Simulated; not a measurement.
Species: Ir3+. Configuration: [Kr] 4d10 4f14 5s2 5p5.5 5d6 6d0.5 (fractional occupations, a model configuration).

Method: Dirac Kohn-Sham, exchange-only PBE, spin-unpolarised, spherical densities, point nucleus; open shells are shared between the two j in proportion to 2j + 1; computed with a radial shooting solver on a logarithmic mesh with Libxc functionals.

Energy parts (eV):
| part | energy |
|---|---|
| total | -485723.38 |
| kinetic | 553852.11 |
| electron-nucleus | -1216814.39 |
| Hartree | 186575.65 |
| exchange | -9336.74 |

Orbitals (lengths in bohr, moments of r in powers of bohr):
orbital     occ.  eigenvalue (eV)      <r^2>      <r>  small-component weight
1s1/2          2        -76059.47  0.0004193  0.01743                8.51e-02
2s1/2          2        -13325.02   0.006357  0.07295                1.94e-02
2p1/2          2        -12764.40   0.004516  0.06017                1.95e-02
2p3/2          4        -11136.44   0.005709  0.06848                1.74e-02
3s1/2          2        -3143.674    0.04138   0.1899                6.44e-03
3p1/2          2        -2892.882    0.03783   0.1801                6.39e-03
3p3/2          4        -2536.425    0.04431   0.1954                5.79e-03
3d3/2          4        -2118.378    0.03413   0.1705                5.68e-03
3d5/2          6        -2041.354    0.03590   0.1752                5.52e-03
4s1/2          2        -698.6667     0.2023   0.4232                2.16e-03
4p1/2          2        -592.9160     0.2074   0.4266                2.07e-03
4p3/2          4        -508.5856     0.2411   0.4604                1.84e-03
4d3/2          4        -335.4291     0.2578   0.4719                1.64e-03
4d5/2          6        -319.7761     0.2700   0.4831                1.58e-03
4f5/2          6         -99.4896     0.3439   0.5303                1.20e-03
4f7/2          8         -96.3631     0.3539   0.5378                1.17e-03
5s1/2          2        -132.8637      1.062   0.9731                5.26e-04
5p1/2    1.83333         -99.3798      1.253    1.054                4.48e-04
5p3/2    3.66667         -85.4132      1.484    1.147                3.84e-04
5d3/2        2.4         -40.2912      2.576    1.494                2.26e-04
5d5/2        3.6         -38.7683      2.727    1.537                2.14e-04
5f5/2          0         -11.1776      18.65    4.028                2.56e-05
5f7/2          0         -11.1553      18.79    4.044                2.54e-05
6s1/2          0         -32.9825      6.260    2.369                9.97e-05
6p1/2          0         -25.3804      8.360    2.735                7.54e-05
6p3/2          0         -23.4481      9.620    2.936                6.69e-05
6d3/2        0.2         -14.3109      18.74    4.088                4.02e-05
6d5/2        0.3         -14.0876      19.37    4.156                3.95e-05

The highest occupied level is 6d5/2 at -14.088 eV. The configuration is held as typed, so some empty levels lie below it. Summed over all electrons, <r^2> = 45.48 bohr^2, which gives a Langevin (diamagnetic) susceptibility term of -36 x 10^-6 cm^3/mol. The density falls to 0.001 e/bohr^3 at r = 3.92 bohr.

Cost: the calculation behind this took 0.29 s on one thread (processor not recorded).
